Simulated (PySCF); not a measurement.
## La(Cp)I2 at several levels of theory

Computed with PySCF 2.14.0 (density fitting, no spin-orbit coupling) at the geometry relaxed with PBE0:

```xyz
13
La(Cp)I2 (singlet)
La   -0.0010    0.0091    0.6184
C     1.1679    0.3113    3.1196
C     0.0639    1.2022    3.1102
C    -1.1286    0.4317    3.1207
C    -0.7617   -0.9329    3.1087
C     0.6588   -1.0075    3.1060
H     2.2217    0.5907    3.1350
H     0.1219    2.2919    3.1519
H    -2.1475    0.8200    3.1392
H    -1.4514   -1.7783    3.1330
H     1.2555   -1.9211    3.1316
I     2.6768   -0.0058   -0.7730
I    -2.6762   -0.0115   -0.7776
```

```csv
level,basis,state,HOMO (eV),gap (eV),charge on La1 (e),population of f-type functions on La1 (polarisation alone where 4f lies in the core),dipole about the centre of mass (D),largest force component (eV/Å)
PBE0,"La lcecp-1-SVP with ECP46, C def2-SVP, H def2-SVP, I def2-SVP with ECP28",singlet,-7.09,4.54,0.96,0.05,3.76,0.01
CAM-B3LYP,the same,singlet,-8.21,6.49,0.91,0.05,3.76,0.10
```

In the lcecp rows the 4f levels are missing from HOMO and gap, and the state counts the valence alone.

Charges are Mulliken's, which hang on the basis. The relaxation used the grid (50, 194), these runs (75, 302) or, all-electron (x2c bases, spin-free X2C Hamiltonian), (99, 590).

Question: What does BP86 with La lcecp-1-SVP with ECP46, C def2-SVP, H def2-SVP, I def2-SVP with ECP28 give here?

Answer: state singlet, HOMO (eV) -6.12, gap (eV) 2.87, charge on La1 (e) 0.78, population of f-type functions on La1 (polarisation alone where 4f lies in the core) 0.04, dipole about the centre of mass (D) 3.55, largest force component (eV/Å) 0.36. Time: 48 s on 4 threads of Intel(R) Xeon(R) Processor @ 2.50GHz (Skylake/Cascade Lake), on a shared host, from an already converged density.

In the first row's basis the gap widens with exact exchange: 2.9 eV for BP86 (none); 4.5 eV for PBE0 (a fixed share); 6.5 eV for CAM-B3LYP (rising or full at long range).

No frequency check is given that shows the relaxed geometry to be a minimum.
